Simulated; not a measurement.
Reactions of F$_{3}$Ge$_{2}$H$_{3}$, SMILES `[F][Ge]([F])([F])[GeH3]`.

Gas-phase electronic energies from the program, PBE0-D4/def2-TZVP geometries. CCSD(T)/CBS adds triple-zeta CCSD(T) − MP2 to the extrapolated MP2 energy (def2 sets, frozen cores). This one scheme is used for every species. Functionals use def2-TZVPP. Elements past krypton have def2 core potentials. For Ge, I outer-core shells are correlated without core-valence functions, which leaves a few kJ/mol of doubt a bond. Scalar relativity is left out up to krypton. Each species was taken in one conformer, which may not be the lowest.

| reaction | CCSD(T)/CBS(def2) (kJ/mol) |
| --- | --- |
| `[F][Ge]([F])([F])[GeH3]` + `C[SiH2]C` → `C[SiH2][CH2][GeH3]` + `[F][GeH]([F])[F]` | 45 |
| `[F][Ge]([F])([F])[GeH3]` + `N[SiH2]S` → `N[SiH2][S][GeH3]` + `[F][GeH]([F])[F]` | -14 |
| `[F][Ge]([F])([F])[GeH3]` + `BO` → `B[O][GeH3]` + `[F][GeH]([F])[F]` | ? |
| `[F][Ge]([F])([F])[GeH3]` + `N=C=O` → `O=C=[N][Ge]([F])([F])[F]` + GeH₄ | 4 |
| `[F][Ge]([F])([F])[GeH3]` + `C=N` → `C=[N][GeH3]` + `[F][GeH]([F])[F]` | 42 |
| `[F][Ge]([F])([F])[GeH3]` + CH₃NH₂ → `C[NH][GeH3]` + `[F][GeH]([F])[F]` | 41 |
| `[F][Ge]([F])([F])[GeH3]` + NH₃ → `[NH2][Ge]([F])([F])[F]` + GeH₄ | 17 |
| `[F][Ge]([F])([F])[GeH3]` + `[Cl][AlH][Cl]` → `[Cl][Al]([Cl])[GeH3]` + `[F][GeH]([F])[F]` | ? |
| `[F][Ge]([F])([F])[GeH3]` + HI → `[F][Ge]([F])([F])[I]` + GeH₄ | ? |

Problem. Fill in the missing values. (Estimate.)

Solution. The program gave: `[F][Ge]([F])([F])[GeH3]` + `BO` → `B[O][GeH3]` + `[F][GeH]([F])[F]`: +17.8 kJ/mol; `[F][Ge]([F])([F])[GeH3]` + `[Cl][AlH][Cl]` → `[Cl][Al]([Cl])[GeH3]` + `[F][GeH]([F])[F]`: +4.6 kJ/mol; `[F][Ge]([F])([F])[GeH3]` + HI → `[F][Ge]([F])([F])[I]` + GeH₄: -28.3 kJ/mol.

Largest T1 diagnostic: 0.018, for `N=C=O`.

Wall-clock times of runs on species here (2 to 14 atoms): PBE0-D4/def2-TZVPP single point (21 runs), 0.35 to 11 s each on 2 to 4 threads, plus one NVIDIA H100 GPU for one of the runs; PBE0-D4/def2-TZVP vibrational analysis (20 runs), 3.6 s to 6.4 min each on 2 to 4 threads. They ran on various AMD EPYC, Arm Neoverse and Intel Xeon processors (where recorded). Some hosts and some GPUs were shared, so the times are rough. The program was a development build.
